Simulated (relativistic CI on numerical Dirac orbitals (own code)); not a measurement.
Calculated levels, Mt2+

Calculated at this level of theory: Dirac-Coulomb-Breit CI, separate exchange-only KLI orbitals for each configuration, model QED, valence Slater integrals scaled by 0.85, P86 correlation energy added to each configuration (own radial code, finite nucleus).

Configurations in the expansion (outside the closed core [Rn] 5f14): 6d⁵7s², 6d⁶7s, 6d⁷, 6d⁵7s7p, 6d⁶7p, 6d⁴7s²7p, 6d⁵7s7d, 6d⁶7d, 6d⁴7s²6f, 6d⁵7s7f, 6d⁶6f, 6d⁶8s, 6d⁵7s8s, 6d⁶7f, 6d⁶5g, 6d⁴7s²8s, 6d⁵7s8p, 6d⁴7s²8p, 6d⁵7s6f, 6d⁴7s²7d, 6d³7s²7p7d, 6d⁵8s², 6d⁴7p8s², 6d⁴6f8s². Double excitations out of closed p, d and f shells are left out; levels of such configurations are missing from the list, as are those of other unlisted configurations, and high levels can miss mixing partners.

The lowest level is 6d⁵7s² ⁴P5/2, with 22 % of that term; Hund's rules for 6d⁵7s² give ⁶S with J = 5/2, of which the calculation keeps J, while another term leads.

```tsv
No.	Configuration	Term	J	E (cm⁻¹)	%	Lifetime (s)
1	6d⁵7s²	⁴P	5/2	0.0	22	
2	6d⁶(5D)7s	⁶D	9/2	70.3	70	
3	6d⁶(5D)7s	⁶D	7/2	8103.0	72	5.43e-02
4	6d⁶(5D)7s	⁶D	3/2	8699.5	35	
5	6d⁶(5D)7s	⁶D	5/2	8776.1	40	2.10e+01
6	6d⁶(5D)7s	⁶D	1/2	11989.6	52	5.01e-01
7	6d⁶(1D)7s	²D	3/2	13850.2	21	
8	6d⁵7s²	⁶S	5/2	14305.4	40	1.90e-02
9	6d⁶(5D)7s	⁴D	7/2	16108.3	21	
10	6d⁷	⁴F	9/2	16351.1	53	
11	6d⁶(3G)7s	⁴G	9/2	19447.9	27	2.58e-02
12	6d⁶(5D)7s	⁶D	3/2	19637.3	41	2.80e-02
13	6d⁵7s²	⁴G	5/2	19662.9	18	
14	6d⁵7s²	⁴P	1/2	20606.1	27	
15	6d⁵7s²	⁴G	7/2	20644.0	25	5.30e-02
16	6d⁷	⁴F	7/2	21068.3	18	
17	6d⁶(3G)7s	⁴G	11/2	22050.8	44	2.17e-01
18	6d⁶(5D)7s	⁶D	5/2	22482.9	35	1.67e-02
19	6d⁵7s²	⁴G	9/2	25285.5	30	2.93e-01
20	6d⁶(3H)7s	⁴H	13/2	25577.6	84	2.91e+00
21	6d⁶(1S)7s	²S	1/2	26651.1	23	1.44e-02
22	6d⁵7s²	⁴D	5/2	27317.2	24	
23	6d⁶(3F)7s	⁴F	3/2	27619.3	32	1.71e-02
24	6d⁶(5D)7s	⁴D	7/2	27674.6	32	2.00e-02
25	6d⁵7s²	²H	11/2	27969.2	25	1.68e-01
26	6d⁶(3F)7s	⁴F	5/2	29387.0	20	1.82e-02
27	6d⁶(3D)7s	⁴D	3/2	30636.7	24	
28	6d⁵7s²	⁴G	5/2	31248.2	24	
29	6d⁶(3D)7s	⁴D	1/2	31303.4	44	
30	6d⁶(3H)7s	⁴H	11/2	32345.0	26	
31	6d⁶(3H)7s	⁴H	9/2	32500.5	37	
32	6d⁶(3H)7s	⁴H	7/2	32659.2	21	
33	6d⁶(3F)7s	⁴F	3/2	33835.6	17	
34	6d⁶(5D)7s	⁴D	7/2	34950.1	29	
35	6d⁶(5D)7s	⁴D	5/2	35098.3	47	
36	6d⁵7s²	²D	5/2	36030.2	16	
37	6d⁵7s²	²D	3/2	36173.3	22	
38	6d⁷	²G	9/2	36427.9	28	
39	6d⁶(3D)7s	⁴D	1/2	37933.5	47	
40	6d⁵(6S)7s<7S>7p	⁸P°	5/2	38236.9	59	1.15e-07
41	6d⁷	²G	7/2	38312.3	30	
42	6d⁶(3D)7s	²D	5/2	38816.6	16	
43	6d⁶(3F)7s	⁴F	9/2	39290.8	31	
44	6d⁶(3F)7s	⁴F	7/2	39296.4	18	
45	6d⁷	²P	3/2	39322.6	24
```

Energies count from the lowest computed level; ° marks odd parity; lifetimes are radiative, by E1, M1, E2 decay to levels of this space only; some are left blank where a channel outside the calculation adds to the decay or the decay crosses a small, uncertain gap. Percentages are summed over parent terms; the parents shown are those of the largest component, closed shells are left out there, and <> holds an intermediate term.

The mean weight of the leading LS term, summed over parents, in these 45 levels is 33 %, and that of the leading jj configuration (from the same eigenvectors) 43 %, so jj coupling describes them better and the LS labels are nominal.

For a near-neutral ion this model can misplace configurations by up to about 10,000 cm⁻¹ (more where the count of f electrons changes) and terms by 10 to 25 % of their spread. Rates follow the energies as ν³ (E1, M1) or ν⁵ (E2), so they and the lifetimes can be off by large factors. The fine structure of a lone outer electron comes out too small, for d and f at times inverted, and misplaced configurations move strength between like terms.

LS names give the leading component of a level, which can be under half, so a name can repeat, a term be missing and a line seem to break the LS rules.

The run behind this took 5.7 s (wall time) on one thread of AMD EPYC 9B45 (Zen 5). The host was shared with other jobs, which can slow a run.
